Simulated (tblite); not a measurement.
Compound: C4H2FO2S (doublet state).
Structure used (GFN2-xTB), in Å, numbered top down from 1:
```xyz
10
C4H2FO2S angstrom
O     -1.1468    1.5600   -0.1149
C     -0.1991    0.5869   -0.0387
C      1.1904    0.7360   -0.1407
C      1.8490   -0.4125   -0.0091
F      3.1479   -0.6460    0.0366
S      0.7528   -1.8385    0.0871
C     -0.5804   -0.7355    0.1669
O     -1.8411   -1.1956    0.1630
H     -0.7160    2.3906   -0.3471
H     -2.4477   -0.4407    0.1744
```

The geometry is computed with GFN2-xTB (gas phase). This method treats the open shell by occupation alone, without spin polarisation.

Masses are those of the commonest isotopes; rigid-rotor values at the optimised geometry. The values belong to one conformer with, in the numbering `[OH:1][c:2]1[c:3][c:4]([F:5])[s:6][c:7]1[OH:8]`, H–O1–C2–C3 6°, S6–C7–O8–H -178°.

(1) Give the principal moments of inertia and the rotational constants in MHz.

(2) What kind of rotor is it?

(3) Is it planar, by Δ = Ic − Ia − Ib?

(4) Give the other two planar moments, Paa and Pbb, and the rms extents of the mass along the axes.

(5) Where do the levels up to J = 3 lie, in cm⁻¹?

Answers

(1) Ia = 164.16, Ib = 336.12, Ic = 499.66 u·Å²; 505379 MHz·u·Å²/I gives A = 3079, B = 1504, C = 1011 MHz.

(2) An asymmetric top; Ray's κ = -0.524.

(3) Not planar: Δ = Ic − Ia − Ib = -0.62 u·Å². For a rigid frame Δ = −2 Σ m c², so Σ m c² = 0.31 u·Å² lies off the ab plane: 0.03 from hydrogen and 0.28 from heavier atoms. The atom farthest from that plane is 0.16 Å away.

(4) Paa = Σ m a² = (Ib + Ic − Ia)/2 = 335.81 and Pbb = Σ m b² = (Ia + Ic − Ib)/2 = 163.85 u·Å². With the mass M = 132.98 u, the rms extents √(P/M) along a, b and c are 1.59, 1.11, 0.05 Å.

(5) Above 0(0,0):
J = 1: 1(0,1) 0.0839, 1(1,1) 0.1364, 1(1,0) 0.1528
J = 2: 2(0,2) 0.2484, 2(1,2) 0.2878, 2(1,1) 0.3370, 2(2,1) 0.4947, 2(2,0) 0.4979
J = 3: 3(0,3) 0.4877, 3(1,3) 0.5130, 3(1,2) 0.6110, 3(2,2) 0.7463, 3(2,1) 0.7620, 3(3,1) 1.0519, 3(3,0) 1.0524
Those of J = 1 are B + C, A + C and A + B.

For this open shell read J as N, the rotation without spin; fine and hyperfine splittings come on top. Its GFN2-xTB frequencies are all real (lowest 144 cm⁻¹). Constants of a rigid frame at the computed geometry: no zero-point averaging, no centrifugal distortion.

The run took 0.29 s of wall time on an Arm Neoverse V1 with one thread, no GPU, shared host. That covers the optimisation of the geometry.
